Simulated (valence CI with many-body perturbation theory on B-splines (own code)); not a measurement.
The numbers below are computed, except where a source is named.
From CI to CI+MBPT in Hs⁷⁶⁺

Level of theory: configuration interaction combined with many-body perturbation theory (CI+MBPT): four valence electrons over a frozen Dirac-Fock core [Ar] 3d10, radial functions for each j: 11 s, 11 p, 9 d, 7 f, 5 g, 2 h, 1 i, with the one-electron correlation potential Σ1 (screened to all orders), the two-electron term Σ2, the three-electron term Σ3, Breit, model QED; selected single and double excitations, second order for the rest (own B-spline code, finite nucleus).

No measured spectrum was set against this ion. As an estimate, large intervals hold to a few tenths of a per cent, small ones and those within an open d or f shell to about a per cent.

Each rung adds one term. CI alone is the Dirac-Coulomb CI over the frozen core; QED comes last and gives the full result, which names the levels. Energies are above (4s^2 4p1/2^2) J=0 on the same rung, in Ry.

Levels are named by their leading jj configuration (3d3/2^4 stands for four electrons in 3d with j = 3/2), which in mixed levels can hold well under half, so a name can repeat and another be missing.

| Level | CI alone |
| --- | --- |
| (4s^2 4p1/2 4p3/2) J=1 | 56.52 |
| (4s^2 4p1/2 4p3/2) J=2 | 57.03 |
| (4s 4p1/2^2 4p3/2) J=2 | 71.16 |
| (4s 4p1/2^2 4p3/2) J=1 | 72.93 |
| (4s^2 4p1/2 4d3/2) J=2 | 77.24 |
| (4s^2 4p1/2 4d3/2) J=1 | 79.81 |
| (4s^2 4p1/2 4d5/2) J=2 | 89.14 |
| (4s^2 4p1/2 4d5/2) J=3 | 89.32 |
| (4s 4p1/2^2 4d3/2) J=1 | 92.01 |
| (4s 4p1/2^2 4d3/2) J=2 | 92.56 |
| (4s 4p1/2^2 4d5/2) J=3 | 103.61 |
| (4s 4p1/2^2 4d5/2) J=2 | 104.63 |
| (4s^2 4p1/2 4f5/2) J=3 | 110.87 |
| (4s^2 4p1/2 4f5/2) J=2 | 111.64 |
| (4s^2 4p3/2^2) J=2 | 114.06 |
| (4s^2 4p1/2 4f7/2) J=3 | 114.80 |

Question: What do these energies become with core correlation, Breit and QED?

Answer: (4s^2 4p1/2 4p3/2) J=1 56.01 (-0.507); (4s^2 4p1/2 4p3/2) J=2 56.51 (-0.528); (4s 4p1/2^2 4p3/2) J=2 70.62 (-0.543); (4s 4p1/2^2 4p3/2) J=1 72.34 (-0.592); (4s^2 4p1/2 4d3/2) J=2 76.51 (-0.723); (4s^2 4p1/2 4d3/2) J=1 78.99 (-0.813); (4s^2 4p1/2 4d5/2) J=2 88.25 (-0.884); (4s^2 4p1/2 4d5/2) J=3 88.43 (-0.897); (4s 4p1/2^2 4d3/2) J=1 91.28 (-0.729); (4s 4p1/2^2 4d3/2) J=2 91.81 (-0.749); (4s 4p1/2^2 4d5/2) J=3 102.70 (-0.913); (4s 4p1/2^2 4d5/2) J=2 103.71 (-0.915); (4s^2 4p1/2 4f5/2) J=3 109.85 (-1.020); (4s^2 4p1/2 4f5/2) J=2 110.64 (-1.001); (4s^2 4p3/2^2) J=2 113.03 (-1.026); (4s^2 4p1/2 4f7/2) J=3 113.72 (-1.084).

Question: How does the ionisation energy move along the ladder, and which term matters most?

Answer: CI alone 6855.1, + Σ1 6857.7, + Σ2 6858.7, + Σ3 6858.5, + Breit 6843.7, + QED 6842.3 eV. The largest step is Breit, -14.8 eV. NIST lists 6840 ± 110 eV (theoretical).

The run behind this took 6.1 min of wall time on one thread of Arm Neoverse N1. The host was shared, so the time is rough.
